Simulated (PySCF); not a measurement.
A survey of $^{19}$F NMR shifts

- shielding tensors at PBE0/pcSseg-1 (GIAO)
- GFN2-xTB structure
- run in PySCF
- no solvent, averaged over atoms made equivalent by symmetry, fast rotation or ring inversion, relativity neglected, one conformer

Shieldings were converted by a linear fit to measured shifts: $^{19}$F: δ = 146.13 − 0.903σ +14.6 on sp3 carbon (rms 6.0 ppm, 223 shifts, 7.0 ppm with the 5 outliers that the fit left out vs CFCl3, solution or neat liquid). Occasional misses reach two or three times the rms, and more in compound classes unlike the fitted ones.

(1) Give the $^{19}$F shifts of `N[SiH2]NCC(F)F`, `FC(F)(F)Cc1ccc[nH]1`, `FC(F)C[C@H]1C[SiH2]C=C1[SiH3]`, `F[C@@H]1OC[C@]12CO[C@@H]2C(F)(F)F`.

(2) Match the shifts -60.8, -75.4, -106.5, -119.6 ppm to `N[SiH2]NCC(F)F`, `FC(F)(F)Cn1cccc1`, `C#Cc1ccpc(C(F)(F)F)c1`, `C=C=C(F)Cl`.

Answers

(1) 
```tsv
compound	environment	δ (ppm)
N[SiH2]NCC(F)F	fluorine of a CF2 group (×2)	-119.6
FC(F)(F)Cc1ccc[nH]1	fluorine of a CF3 group (×3)	-68.8
[F:1][CH:2]([F:3])[CH2:4][C@H:5]1[CH2:6][SiH2:7][CH:8]=[C:9]1[SiH3:10]	F1: fluorine of a CF2 group	-115.6
[F:1][CH:2]([F:3])[CH2:4][C@H:5]1[CH2:6][SiH2:7][CH:8]=[C:9]1[SiH3:10]	F3: fluorine of a CF2 group	-120.4
[F:1][C@@H:2]1[O:3][CH2:4][C@:5]12[CH2:6][O:7][C@@H:8]2[C:9]([F:10])([F:11])[F:12]	F10/11/12: fluorine of a CF3 group (×3)	-78.1
[F:1][C@@H:2]1[O:3][CH2:4][C@:5]12[CH2:6][O:7][C@@H:8]2[C:9]([F:10])([F:11])[F:12]	F1: fluorine on an sp3 carbon	-117.5
```

(2) -60.8: C#Cc1ccpc(C(F)(F)F)c1 (fluorine of a CF3 group); -75.4: FC(F)(F)Cn1cccc1 (fluorine of a CF3 group); -106.5: C=C=C(F)Cl (vinylic fluorine); -119.6: N[SiH2]NCC(F)F (fluorine of a CF2 group).

Timing: 8 timed runs behind this (PBE0/pcSseg-1 NMR shielding; inputs of 7 to 22 atoms) took 6.1 s to 2.9 min of wall time each (median 55 s), on one thread of various Arm Neoverse and Intel Xeon processors (where recorded). Some hosts were shared with other jobs, which can slow a run.
